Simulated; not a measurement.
## Nudged elastic band run: AlClF₃GeH₃O

Input:

```yaml
crystal:
  periodic: [false, false, false]
  atoms:
    - { symbol: Ge, position_ang: [-0.039843, 0.231728, 0.235316] }
    - { symbol: F, position_ang: [-1.466277, 0.232385, 1.255422] }
    - { symbol: Cl, position_ang: [2.276099, 0.455164, -0.729292] }
    - { symbol: F, position_ang: [-0.573997, 1.293871, -1.021656] }
    - { symbol: F, position_ang: [0.074914, -1.459917, -0.109169] }
    - { symbol: O, position_ang: [0.951367, 0.944863, 1.658103] }
    - { symbol: Al, position_ang: [2.819266, 1.300794, 1.324253] }
    - { symbol: H, position_ang: [3.690892, 0.271696, 2.167672] }
    - { symbol: H, position_ang: [3.03323, 2.875939, 1.266598] }
    - { symbol: H, position_ang: [0.383447, 1.078375, 2.445855] }
basis:
  gaussian: { orbitals: def2-SVP }
hamiltonian:
  xc: pbe
neb:
  order_check: false
  images: 7
  f_tol: 0.05
  max_iterations: 60
  final_atoms:
    - { symbol: Ge, position_ang: [0.81686764, -0.08424286, -0.46708824] }
    - { symbol: F, position_ang: [0.31932085, 1.75105514, 2.19887958] }
    - { symbol: Cl, position_ang: [0.63418376, 0.48475398, -2.50480331] }
    - { symbol: F, position_ang: [-0.67421726, 0.5639077, 0.38148085] }
    - { symbol: F, position_ang: [0.57128308, -1.79319055, -0.33240412] }
    - { symbol: O, position_ang: [2.10543173, 0.56190155, 0.44564778] }
    - { symbol: Al, position_ang: [2.23798934, 1.35510398, 2.07279178] }
    - { symbol: H, position_ang: [2.4531789, 0.30116589, 3.24994037] }
    - { symbol: H, position_ang: [2.90405037, 2.79821209, 1.97653756] }
    - { symbol: H, position_ang: [-0.2189904, 1.28623107, 1.47211974] }
  initial_path:
    images:
      - { positions_ang: [[-0.039843, 0.231728, 0.235316], [-1.466277, 0.232385, 1.255422], [2.276099, 0.455164, -0.729292], [-0.573997, 1.293871, -1.021656], [0.074914, -1.459917, -0.109169], [0.951367, 0.944863, 1.658103], [2.819266, 1.300794, 1.324253], [3.690892, 0.271696, 2.167672], [3.03323, 2.875939, 1.266598], [0.383447, 1.078375, 2.445855]] }
      - { positions_ang: [[-0.01620588, 0.14916622, 0.18141175], [-1.11907404, 0.20913446, 1.44940983], [2.25504441, 0.29694611, -0.69110765], [-0.60371214, 1.26904095, -0.95295013], [-0.11984362, -1.47702235, -0.18826713], [0.98908011, 1.11058354, 1.37992337], [2.73612125, 1.38858578, 1.40902369], [3.56376816, 0.28488968, 2.14980725], [3.02599882, 2.91148763, 1.50249044], [0.43792093, 1.08208598, 2.2533606]] }
      - { positions_ang: [[0.00743125, 0.06660444, 0.1275075], [-0.77187108, 0.18588392, 1.64339766], [2.23398982, 0.13872822, -0.65292331], [-0.63342727, 1.24421089, -0.88424427], [-0.31460124, -1.49412769, -0.26736527], [1.02679322, 1.27630408, 1.10174373], [2.6529765, 1.47637756, 1.49379439], [3.43664432, 0.29808336, 2.13194249], [3.01876763, 2.94703627, 1.73838287], [0.49239487, 1.08579695, 2.0608662]] }
      - { positions_ang: [[0.03106837, -0.01595735, 0.07360325], [-0.42466812, 0.16263338, 1.83738549], [2.21293522, -0.01948967, -0.61473896], [-0.66314241, 1.21938084, -0.8155384], [-0.50935887, -1.51123304, -0.3464634], [1.06450632, 1.44202462, 0.8235641], [2.56983175, 1.56416934, 1.57856508], [3.30952048, 0.31127705, 2.11407774], [3.01153645, 2.9825849, 1.97427531], [0.5468688, 1.08950793, 1.8683718]] }
      - { positions_ang: [[0.05470549, -0.09851913, 0.01969899], [-0.07746517, 0.13938285, 2.03137331], [2.19188063, -0.17770756, -0.57655461], [-0.69285754, 1.19455078, -0.74683253], [-0.70411649, -1.52833839, -0.42556154], [1.10221943, 1.60774516, 0.54538447], [2.486687, 1.65196112, 1.66333577], [3.18239664, 0.32447073, 2.09621299], [3.00430527, 3.01813353, 2.21016774], [0.60134274, 1.09321891, 1.6758774]] }
      - { positions_ang: [[0.24524603, -0.09495006, -0.10199781], [0.02173134, 0.54230092, 2.07324988], [1.80245641, -0.01209217, -1.05861679], [-0.68819747, 1.03689001, -0.46475419], [-0.38526659, -1.59455143, -0.40227218], [1.3530225, 1.34628426, 0.5204503], [2.42451258, 1.57774684, 1.76569977], [3.0000922, 0.31864452, 2.38464483], [2.97924154, 2.96315317, 2.1517602], [0.39625945, 1.14147195, 1.62493799]] }
      - { positions_ang: [[0.43578657, -0.09138099, -0.22369462], [0.12092784, 0.94521899, 2.11512644], [1.4130322, 0.15352321, -1.54067896], [-0.6835374, 0.87922924, -0.18267584], [-0.0664167, -1.66076447, -0.37898283], [1.60382558, 1.08482336, 0.49551612], [2.36233817, 1.50353255, 1.86806378], [2.81778777, 0.31281831, 2.67307668], [2.95417782, 2.90817281, 2.09335265], [0.19117617, 1.18972499, 1.57399857]] }
      - { positions_ang: [[0.6263271, -0.08781193, -0.34539143], [0.22012434, 1.34813706, 2.15700301], [1.02360798, 0.31913859, -2.02274114], [-0.67887733, 0.72156847, 0.09940251], [0.25243319, -1.72697751, -0.35569347], [1.85462865, 0.82336245, 0.47058195], [2.30016375, 1.42931826, 1.97042778], [2.63548333, 0.3069921, 2.96150852], [2.9291141, 2.85319245, 2.03494511], [-0.01390712, 1.23797803, 1.52305916]] }
      - { positions_ang: [[0.81686764, -0.08424286, -0.46708824], [0.31932085, 1.75105514, 2.19887958], [0.63418376, 0.48475398, -2.50480331], [-0.67421726, 0.5639077, 0.38148085], [0.57128308, -1.79319055, -0.33240412], [2.10543173, 0.56190155, 0.44564778], [2.23798934, 1.35510398, 2.07279178], [2.4531789, 0.30116589, 3.24994037], [2.90405037, 2.79821209, 1.97653756], [-0.2189904, 1.28623107, 1.47211974]] }
```

Run as:

```bash
$ dft run input.yaml --threads 4 --pin off --max-ram 5120MiB --backend cpu --events-out ev --progress --plain --runs-dir out
```

Output, in part (warnings, iteration lines):

```
NEB end point (image 0): max|allowed force component| = 1.445e-2 eV/Å (the criterion of neb.relax_end_points is 1.000e-2)
NEB end point (image 8): max|allowed force component| = 2.993e-2 eV/Å (the criterion of neb.relax_end_points is 1.000e-2)
NEB iter   1: max|band force component| = 7.288e1 eV/Å  barrier→ = 18.8099 eV  barrier← = 18.8389 eV  Δτ_max = 0.2000 Å  (266 SCF iters)
NEB iter   2: max|band force component| = 1.499e1 eV/Å  barrier→ = 5.3233 eV  barrier← = 5.3523 eV  Δτ_max = 0.1976 Å  (239 SCF iters)
NEB iter   3: max|band force component| = 8.671e0 eV/Å  barrier→ = 2.9416 eV  barrier← = 2.9706 eV  Δτ_max = 0.1967 Å  (245 SCF iters)
NEB iter   4: max|band force component| = 3.134e0 eV/Å  barrier→ = 1.8817 eV  barrier← = 1.9107 eV  Δτ_max = 0.1973 Å  (227 SCF iters)
NEB iter   5: max|band force component| = 1.145e0 eV/Å  barrier→ = 1.6192 eV  barrier← = 1.6481 eV  Δτ_max = 0.1963 Å  (225 SCF iters)
NEB iter   6: max|band force component| = 6.903e-1 eV/Å  barrier→ = 1.6367 eV  barrier← = 1.6657 eV  Δτ_max = 0.1969 Å  (227 SCF iters)
NEB iter   7: max|band force component| = 6.731e-1 eV/Å  barrier→ = 1.6683 eV  barrier← = 1.6973 eV  Δτ_max = 0.1866 Å  (216 SCF iters)
NEB iter   8: max|band force component| = 8.756e-1 eV/Å  barrier→ = 1.7264 eV  barrier← = 1.7553 eV  Δτ_max = 0.1010 Å  (217 SCF iters)
NEB iter   9: max|band force component| = 1.244e0 eV/Å  barrier→ = 1.7214 eV  barrier← = 1.7504 eV  Δτ_max = 0.0502 Å  (211 SCF iters)
NEB iter  10: max|band force component| = 1.278e0 eV/Å  barrier→ = 1.6459 eV  barrier← = 1.6749 eV  Δτ_max = 0.0502 Å  (209 SCF iters)
NEB iter  11: max|band force component| = 1.207e0 eV/Å  barrier→ = 1.5870 eV  barrier← = 1.6159 eV  Δτ_max = 0.1011 Å  (210 SCF iters)
NEB iter  12: max|band force component| = 7.937e-1 eV/Å  barrier→ = 1.3935 eV  barrier← = 1.4225 eV  Δτ_max = 0.1012 Å  (214 SCF iters)
NEB iter  13: max|band force component| = 1.122e0 eV/Å  barrier→ = 1.2646 eV  barrier← = 1.2936 eV  Δτ_max = 0.0504 Å  (209 SCF iters)
NEB iter  14: max|band force component| = 7.569e-1 eV/Å  barrier→ = 1.2537 eV  barrier← = 1.2827 eV  Δτ_max = 0.1014 Å  (206 SCF iters)
NEB iter  15: max|band force component| = 8.928e-1 eV/Å  barrier→ = 1.2974 eV  barrier← = 1.3264 eV  Δτ_max = 0.0503 Å  (209 SCF iters)
NEB iter  16: max|band force component| = 5.202e-1 eV/Å  barrier→ = 1.3265 eV  barrier← = 1.3555 eV  Δτ_max = 0.1007 Å  (207 SCF iters)
NEB iter  17: max|band force component| = 6.942e-1 eV/Å  barrier→ = 1.3943 eV  barrier← = 1.4232 eV  Δτ_max = 0.0503 Å  (216 SCF iters)
NEB iter  18: max|band force component| = 6.133e-1 eV/Å  barrier→ = 1.4243 eV  barrier← = 1.4533 eV  Δτ_max = 0.0503 Å  (206 SCF iters)
NEB iter  19: max|band force component| = 5.022e-1 eV/Å  barrier→ = 1.4415 eV  barrier← = 1.4704 eV  Δτ_max = 0.1010 Å  (208 SCF iters)
NEB iter  20: max|band force component| = 6.168e-1 eV/Å  barrier→ = 1.4036 eV  barrier← = 1.4326 eV  Δτ_max = 0.1011 Å  (213 SCF iters)
NEB iter  21: max|band force component| = 7.349e-1 eV/Å  barrier→ = 1.3067 eV  barrier← = 1.3357 eV  Δτ_max = 0.0501 Å  (212 SCF iters)
NEB iter  22: max|band force component| = 5.542e-1 eV/Å  barrier→ = 1.2367 eV  barrier← = 1.2657 eV  Δτ_max = 0.0502 Å  (207 SCF iters)
NEB iter  23: max|band force component| = 6.076e-1 eV/Å  barrier→ = 1.1862 eV  barrier← = 1.2152 eV  Δτ_max = 0.0250 Å  (211 SCF iters)
NEB iter  24: max|band force component| = 5.126e-1 eV/Å  barrier→ = 1.1645 eV  barrier← = 1.1935 eV  Δτ_max = 0.0502 Å  (208 SCF iters)
NEB iter  25: max|band force component| = 4.614e-1 eV/Å  barrier→ = 1.1199 eV  barrier← = 1.1489 eV  CI = image 3  Δτ_max = 0.1009 Å  (208 SCF iters)
NEB iter  26: max|band force component| = 7.125e-1 eV/Å  barrier→ = 1.1571 eV  barrier← = 1.1860 eV  CI = image 3  Δτ_max = 0.0501 Å  (211 SCF iters)
NEB iter  27: max|band force component| = 6.699e-1 eV/Å  barrier→ = 1.1497 eV  barrier← = 1.1787 eV  CI = image 3  Δτ_max = 0.1002 Å  (212 SCF iters)
NEB iter  28: max|band force component| = 6.063e-1 eV/Å  barrier→ = 1.1273 eV  barrier← = 1.1563 eV  CI = image 3  Δτ_max = 0.1005 Å  (209 SCF iters)
NEB iter  29: max|band force component| = 5.291e-1 eV/Å  barrier→ = 1.1103 eV  barrier← = 1.1393 eV  CI = image 3  Δτ_max = 0.1991 Å  (209 SCF iters)
NEB iter  30: max|band force component| = 4.700e-1 eV/Å  barrier→ = 1.0864 eV  barrier← = 1.1154 eV  CI = image 3  Δτ_max = 0.1993 Å  (211 SCF iters)
NEB iter  31: max|band force component| = 1.267e0 eV/Å  barrier→ = 1.0830 eV  barrier← = 1.1120 eV  CI = image 3  Δτ_max = 0.1000 Å  (225 SCF iters)
NEB iter  32: max|band force component| = 4.748e-1 eV/Å  barrier→ = 1.1083 eV  barrier← = 1.1373 eV  CI = image 3  Δτ_max = 0.1996 Å  (207 SCF iters)
NEB iter  33: max|band force component| = 3.972e-1 eV/Å  barrier→ = 1.1764 eV  barrier← = 1.2054 eV  CI = image 3  Δτ_max = 0.1998 Å  (220 SCF iters)
NEB iter  34: max|band force component| = 3.665e-1 eV/Å  barrier→ = 1.1737 eV  barrier← = 1.2026 eV  CI = image 3  Δτ_max = 0.1005 Å  (218 SCF iters)
NEB iter  35: max|band force component| = 2.790e-1 eV/Å  barrier→ = 1.1504 eV  barrier← = 1.1794 eV  CI = image 3  Δτ_max = 0.1014 Å  (211 SCF iters)
NEB iter  36: max|band force component| = 3.308e-1 eV/Å  barrier→ = 1.1357 eV  barrier← = 1.1647 eV  CI = image 3  Δτ_max = 0.0503 Å  (207 SCF iters)
NEB iter  37: max|band force component| = 6.013e-1 eV/Å  barrier→ = 1.1232 eV  barrier← = 1.1522 eV  CI = image 3  Δτ_max = 0.0251 Å  (209 SCF iters)
NEB iter  38: max|band force component| = 2.030e-1 eV/Å  barrier→ = 1.1180 eV  barrier← = 1.1470 eV  CI = image 3  Δτ_max = 0.0502 Å  (210 SCF iters)
NEB iter  39: max|band force component| = 2.208e-1 eV/Å  barrier→ = 1.1075 eV  barrier← = 1.1365 eV  CI = image 3  Δτ_max = 0.0502 Å  (208 SCF iters)
NEB iter  40: max|band force component| = 2.600e-1 eV/Å  barrier→ = 1.0907 eV  barrier← = 1.1197 eV  CI = image 3  Δτ_max = 0.0503 Å  (209 SCF iters)
NEB iter  41: max|band force component| = 2.838e-1 eV/Å  barrier→ = 1.0736 eV  barrier← = 1.1026 eV  CI = image 3  Δτ_max = 0.1014 Å  (209 SCF iters)
NEB iter  42: max|band force component| = 3.360e-1 eV/Å  barrier→ = 1.0252 eV  barrier← = 1.0542 eV  CI = image 3  Δτ_max = 0.1002 Å  (206 SCF iters)
NEB iter  43: max|band force component| = 4.065e-1 eV/Å  barrier→ = 0.9651 eV  barrier← = 0.9940 eV  CI = image 3  Δτ_max = 0.2000 Å  (206 SCF iters)
NEB iter  44: max|band force component| = 1.530e0 eV/Å  barrier→ = 0.9235 eV  barrier← = 0.9525 eV  CI = image 3  Δτ_max = 0.0999 Å  (228 SCF iters)
NEB iter  45: max|band force component| = 3.134e0 eV/Å  barrier→ = 0.9048 eV  barrier← = 0.9338 eV  CI = image 4  Δτ_max = 0.1000 Å  (206 SCF iters)
NEB iter  46: max|band force component| = 1.001e0 eV/Å  barrier→ = 0.9282 eV  barrier← = 0.9572 eV  CI = image 3  Δτ_max = 0.2000 Å  (213 SCF iters)
NEB iter  47: max|band force component| = 4.136e0 eV/Å  barrier→ = 1.0307 eV  barrier← = 1.0597 eV  CI = image 2  Δτ_max = 0.1006 Å  (219 SCF iters)
NEB iter  48: max|band force component| = 8.060e-1 eV/Å  barrier→ = 0.9631 eV  barrier← = 0.9921 eV  CI = image 3  Δτ_max = 0.2000 Å  (206 SCF iters)
NEB iter  49: max|band force component| = 6.932e-1 eV/Å  barrier→ = 0.9314 eV  barrier← = 0.9604 eV  CI = image 3  Δτ_max = 0.2000 Å  (209 SCF iters)
NEB iter  50: max|band force component| = 7.690e-1 eV/Å  barrier→ = 0.9300 eV  barrier← = 0.9590 eV  CI = image 3  Δτ_max = 0.2000 Å  (225 SCF iters)
NEB iter  51: max|band force component| = 6.324e-1 eV/Å  barrier→ = 0.9263 eV  barrier← = 0.9553 eV  CI = image 3  Δτ_max = 0.1970 Å  (229 SCF iters)
NEB iter  52: max|band force component| = 3.277e-1 eV/Å  barrier→ = 0.9238 eV  barrier← = 0.9528 eV  CI = image 3  Δτ_max = 0.1398 Å  (214 SCF iters)
NEB iter  53: max|band force component| = 1.783e-1 eV/Å  barrier→ = 0.9216 eV  barrier← = 0.9506 eV  CI = image 3  Δτ_max = 0.1984 Å  (210 SCF iters)
NEB iter  54: max|band force component| = 3.218e-1 eV/Å  barrier→ = 0.9207 eV  barrier← = 0.9497 eV  CI = image 3  Δτ_max = 0.0998 Å  (210 SCF iters)
NEB iter  55: max|band force component| = 1.611e-1 eV/Å  barrier→ = 0.9176 eV  barrier← = 0.9466 eV  CI = image 3  Δτ_max = 0.0876 Å  (205 SCF iters)
NEB iter  56: max|band force component| = 1.388e-1 eV/Å  barrier→ = 0.9152 eV  barrier← = 0.9442 eV  CI = image 3  Δτ_max = 0.0713 Å  (210 SCF iters)
NEB iter  57: max|band force component| = 1.104e-1 eV/Å  barrier→ = 0.9149 eV  barrier← = 0.9439 eV  CI = image 3  Δτ_max = 0.0998 Å  (205 SCF iters)
NEB iter  58: max|band force component| = 1.112e-1 eV/Å  barrier→ = 0.9144 eV  barrier← = 0.9434 eV  CI = image 3  Δτ_max = 0.0500 Å  (211 SCF iters)
NEB iter  59: max|band force component| = 1.874e-1 eV/Å  barrier→ = 0.9160 eV  barrier← = 0.9449 eV  CI = image 3  Δτ_max = 0.0249 Å  (207 SCF iters)
NEB iter  60: max|band force component| = 3.456e-1 eV/Å  barrier→ = 0.9174 eV  barrier← = 0.9463 eV  CI = image 3  Δτ_max = 0.0125 Å  (207 SCF iters)
Error: NEB band did not converge after 60 iterations: max|band force component| = 3.46e-1 eV/Å (threshold 5.0e-2); raise `neb.max_iterations` in a new run, which can start from the last band evaluated (`neb.initial_path`, with `crystal.atoms` and `neb.final_atoms` set to its first and last images), …
```

The run ended unconverged. The band didn't meet its force threshold, so its energies are provisional: the largest band force was still 0.35 eV/Å, and over the last iterations the top stayed at 0.92 eV. Neighbouring images lie up to 2.3 Å apart, so the band is torn or far too coarse. Inner images lie below an end point, which means an intermediate or an end that isn't the lowest structure nearby. The orbitals stay closed-shell, which can raise the energy where a bond breaks towards radicals; this wasn't checked here.

Final band (atoms are numbered from 1 in the order of the input):

```json
{"image": "0", "path coordinate (Å)": "0.00", "energy (kJ/mol)": "0.0", "Ge1–F2 (Å)": "1.75", "Cl3–Al7 (Å)": "2.29", "O6–H10 (Å)": "0.98"}
{"image": "1", "path coordinate (Å)": "0.94", "energy (kJ/mol)": "42.1", "Ge1–F2 (Å)": "1.84", "Cl3–Al7 (Å)": "2.51", "O6–H10 (Å)": "1.02"}
{"image": "2", "path coordinate (Å)": "1.88", "energy (kJ/mol)": "85.1", "Ge1–F2 (Å)": "2.42", "Cl3–Al7 (Å)": "3.05", "O6–H10 (Å)": "1.67"}
{"image": "3", "path coordinate (Å)": "2.82", "energy (kJ/mol)": "88.5", "Ge1–F2 (Å)": "2.64", "Cl3–Al7 (Å)": "3.64", "O6–H10 (Å)": "1.73"}
{"image": "4", "path coordinate (Å)": "5.13", "energy (kJ/mol)": "52.6", "Ge1–F2 (Å)": "3.45", "Cl3–Al7 (Å)": "4.13", "O6–H10 (Å)": "1.57"}
{"image": "5", "path coordinate (Å)": "7.44", "energy (kJ/mol)": "-5.1", "Ge1–F2 (Å)": "4.20", "Cl3–Al7 (Å)": "4.52", "O6–H10 (Å)": "1.00"}
{"image": "6", "path coordinate (Å)": "9.75", "energy (kJ/mol)": "-4.0", "Ge1–F2 (Å)": "4.12", "Cl3–Al7 (Å)": "5.15", "O6–H10 (Å)": "1.00"}
{"image": "7", "path coordinate (Å)": "12.06", "energy (kJ/mol)": "34.4", "Ge1–F2 (Å)": "3.30", "Cl3–Al7 (Å)": "5.21", "O6–H10 (Å)": "1.02"}
{"image": "8", "path coordinate (Å)": "14.37", "energy (kJ/mol)": "-2.8", "Ge1–F2 (Å)": "3.27", "Cl3–Al7 (Å)": "4.93", "O6–H10 (Å)": "2.64"}
```

The run took 11 min on 4 threads of Arm Neoverse V2, with other jobs on the host, peak memory 0.24 GiB.
